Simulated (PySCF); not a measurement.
Isomers of C6H10FO (doublet state), one GFN2-xTB conformer each. Single-point energies are computed at B3LYP/pcH-1 (PySCF, gas phase, no added dispersion term), electronic only. GFN2-xTB treats the open shell by occupation alone, and not every SCF solution was tested for stability.

**Question.** Rank them by B3LYP/pcH-1 energy, lowest first (kcal/mol).
A. `[CH3:1][O:2][C@H:3]([F:4])[C@@H:5]1[CH:6][CH2:7][CH2:8]1` (doublet state) with C1–O2–C3–F4 -68°, O2–C3–C5–C6 -76°
B. `[F:1][C@@H:2]1[CH:3][O:4][CH2:5][CH2:6][CH2:7][CH2:8]1` (doublet state) with F1–C2–C3–O4 -68°, C2–C3–O4–C5 7°, C3–O4–C5–C6 -69°, O4–C5–C6–C7 85°
C. `[F:1][C@H:2]1[CH2:3][CH:4][CH2:5][CH2:6][O:7][CH2:8]1` (doublet state) with F1–C2–C3–C4 177°, C2–C3–C4–C5 11°, C3–C4–C5–C6 -68°, C4–C5–C6–O7 77°
D. `[CH2:1][C:2](=[O:3])[C@:4]([CH3:5])([F:6])[CH2:7][CH3:8]` (doublet state) with H–C1–C2–O3 -179° and -6°, C1–C2–C4–C5 126°, C2–C4–C7–C8 59°

**Answer.** D (0.0), B (12.9), C (19.5), A (34.6).

As drawn, the highest has a four-membered ring, which the lowest lacks. GFN2-xTB itself gives, in the same order: 9.9, 0.0, 5.8, 21.0. GFN2-xTB puts F[C@@H]1[CH]OCCCC1 lowest instead; measured from each level's own lowest isomer, the values differ by up to 13.7 kcal/mol (F[C@H]1C[CH]CCOC1: 5.8 against 19.5).

**Question.** As an exercise, what shares would exp(−E/RT) give at 2000 K from these electronic energies alone (no entropy, no degeneracies)?

**Answer.** RT = 3.974 kcal/mol: [CH2]C(=O)[C@](C)(F)CC 95.5 %, F[C@@H]1[CH]OCCCC1 3.7 %, F[C@H]1C[CH]CCOC1 0.7 %, CO[C@H](F)[C@@H]1[CH]CC1 under 0.1 %.

Time and hardware: 4 timed runs behind this (inputs of 18 atoms) needed 77 s to 1.9 min of wall time each, on one thread of Arm Neoverse V1 or Arm Neoverse V2 (where recorded). Some hosts were shared with other jobs.
